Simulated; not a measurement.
Au2+, 77 electrons, occupied as [Xe] 4f14 5d9.

Calculated with a radial shooting solver on a logarithmic mesh with Libxc functionals: scalar-relativistic Kohn-Sham, LDA (Slater exchange, Perdew-Wang correlation), spin-polarised, spherical densities, finite nucleus; open shells are filled with parallel spins first (spin-orbit coupling, left out, can overturn this in heavy ions); Fermi nuclear charge, rms radius 5.4371 fm.

Energy parts (hartree):
| part | energy |
|---|---|
| total | -18995.9862 |
| kinetic | 21236.3184 |
| electron-nucleus | -47204.2509 |
| Hartree | 7323.0379 |
| exchange-correlation | -351.0916 |

Orbitals (lengths in bohr, moments of r in powers of bohr; <r^-3> diverges for s and p1/2; r(90%) holds 90 % of the orbital's charge):
orbital  occ.  eigenvalue (hartree)      <r>      <r^2>  <r^-3>  r(90%)
1s up       1             -2965.614  0.01688  0.0003938       -  0.0309
1s down     1             -2965.614  0.01688  0.0003938       -  0.0309
2s up       1             -524.0040  0.07118   0.006003       -   0.111
2s down     1             -524.0013  0.07118   0.006003       -   0.111
2p up       3             -453.4674  0.06426   0.005049   25460   0.105
2p down     3             -453.4651  0.06426   0.005049   25460   0.105
3s up       1             -124.2801   0.1840    0.03873       -   0.270
3s down     1             -124.2787   0.1840    0.03873       -   0.270
3p up       3             -103.8103   0.1852    0.03978    5821   0.277
3p down     3             -103.8089   0.1852    0.03978    5821   0.277
3d up       5             -81.85721   0.1677    0.03294   723.8   0.260
3d down     5             -81.85514   0.1677    0.03294   723.8   0.260
4s up       1             -27.57647   0.4074     0.1873       -   0.584
4s down     1             -27.57366   0.4074     0.1873       -   0.584
4p up       3             -20.85865   0.4339     0.2140    1404   0.629
4p down     3             -20.85582   0.4338     0.2139    1404   0.629
4d up       5             -12.77793   0.4587     0.2431   152.5   0.684
4d down     5             -12.77460   0.4586     0.2431   152.5   0.684
4f up       7              -3.80075   0.4987     0.3016   29.40   0.801
4f down     7              -3.79618   0.4984     0.3011   29.42   0.801
5s up       1              -4.79971   0.9254     0.9609       -    1.32
5s down     1              -4.78230   0.9246     0.9594       -    1.32
5p up       3              -3.00929    1.068      1.290   240.0    1.55
5p down     3              -2.98870    1.067      1.288   240.7    1.55
5d up       5              -1.02578    1.496      2.616   14.64    2.30
5d down     4              -1.00409    1.500      2.637   14.60    2.31
6s up       0              -0.85720    2.404      6.479       -    3.47
6s down     0              -0.84421    2.419      6.562       -    3.49
6p up       0              -0.54817    3.036      10.36   24.50    4.41
6p down     0              -0.54029    3.062      10.54   23.80    4.45

The highest occupied level is 5d down at -27.323 eV. The density falls to 0.001 e/bohr^3 at r = 3.50 bohr.

The calculation behind this took 0.37 s (wall time) on one thread (processor not recorded).
